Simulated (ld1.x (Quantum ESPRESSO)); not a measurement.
# PBE ultrasoft dataset for mendelevium (Md), scalar-relativistic all-electron reference.

mendelevium (Md), ultrasoft, made with ld1.x (Quantum ESPRESSO) 7.5 (PBE, scalar-relativistic). Core [Xe] 4f14, reference 5d10 5f13 6s2 6p6 6d0 7s2 7p0. Waves: 6s (bound): rcut 1.75, rcutus 2.30 bohr; 7s (bound): rcut 1.75, rcutus 2.30 bohr; 6p (bound): rcut 2.10, rcutus 2.75 bohr; 7p (bound, empty): rcut 2.10, rcutus 2.75 bohr; 5d (bound): rcut 0.95, rcutus 1.00 bohr; 6d (bound, empty): rcut 0.95, rcutus 1.00 bohr; 5f (bound): rcut 1.30, rcutus 1.56 bohr; 5f channel at 0.55 Ry: rcut 1.30, rcutus 1.56 bohr. Local part: all-electron potential smoothed inside 2.05 bohr (lloc = -1). Core correction: a·sin(br)/r model core inside 0.50 bohr. Augmentation charge: PSQ, radius 0.80 bohr.

All-electron outer shells of the reference configuration (PBE, scalar-relativistic, ld1.x):

```
shell  level (eV)  outermost node (bohr)  outermost maximum (bohr)
   5s     -455.29                   0.32                      0.53
   5p     -292.17                   0.35                      0.60
   5d     -141.50                   0.37                      0.67
   6s      -62.01                   0.65                      1.12
   6p      -25.26                   0.75                      1.38
   5f       -5.39                   0.36                      0.81
   7s       -4.09                   1.47                      3.15
   7p       -0.81                   1.97                      5.07
   6d       -0.37                   0.89                      2.48
```

Calculated quality:

```
Configuration tests                       : test run stopped at test 3 of 7 (negative rho)
Lowest eigenvalue of the overlap operator : -0.29 (p channel); it is negative, so in a basis up to 400 Ry S is not positive definite and the file is unfit for use
Density cutoff estimated by the generator : 804 Ry
```

The ghost test of this file was not conclusive. Its overlap operator is not positive definite in a basis up to 400 Ry (lowest eigenvalue p -0.29), so the file is unfit for use: the generalised eigenproblem breaks down once the basis is large enough, and its test numbers describe a broken file.

Generation and tests took about 2.8 s on one core of a shared server CPU.
